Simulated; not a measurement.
trans-NiMe2(CO)2 (C4H6NiO2). Total charge 0; triplet. Geometry PBE0-D4/def2-SVP; atoms count from 1.

```xyz
13

Ni   -0.170   -0.283    0.680
C     0.316   -1.386   -0.910
H     0.310   -2.450   -0.617
H     1.320   -1.116   -1.270
H    -0.409   -1.232   -1.724
C     1.563   -0.271    1.348
O     2.687   -0.138    1.452
C    -0.151    1.663    0.244
H    -0.419    2.231    1.152
H    -0.878    1.888   -0.550
H     0.851    1.972   -0.091
C    -1.995   -0.451    0.384
O    -3.025   -0.427   -0.097
```

The name describes the singlet; other states may take another shape. At PBE0-D4/def2-TZVP a singlet of charge 0 lies 1.22 eV below the triplet, each at its own geometry.

(1) Estimate the Mulliken populations from the PBE0/def2-TZVP orbitals of the program.

(2) Where does the spin sit?

(3) And the Mayer bond orders between heavy atoms (over 0.3)?

## Answers

(1) 
| atom | charge (e) | spin (α − β) | d electrons |
| --- | --- | --- | --- |
| Ni1 | 0.23 | 1.13 | 8.59 |
| C2 | -0.58 | 0.25 | – |
| H3 | 0.14 | 0.00 | – |
| H4 | 0.13 | -0.01 | – |
| H5 | 0.13 | -0.01 | – |
| C6 | 0.11 | 0.13 | – |
| O7 | -0.03 | 0.07 | – |
| C8 | -0.58 | 0.25 | – |
| H9 | 0.14 | 0.00 | – |
| H10 | 0.13 | -0.01 | – |
| H11 | 0.13 | -0.01 | – |
| C12 | 0.11 | 0.13 | – |
| O13 | -0.03 | 0.07 | – |
Mulliken values depend strongly on the basis.

(2) Summed by element: Ni 1.13, C 0.75, H -0.02, O 0.14, of 2 unpaired in all. Largest on single atoms: Ni1 1.13, C8 0.25, C2 0.25.

(3) Ni1–C2 0.80 (1.99 Å); Ni1–C6 0.78 (1.86 Å); Ni1–C8 0.80 (1.99 Å); Ni1–C12 0.78 (1.86 Å); C6–O7 2.36 (1.14 Å); C12–O13 2.36 (1.14 Å).
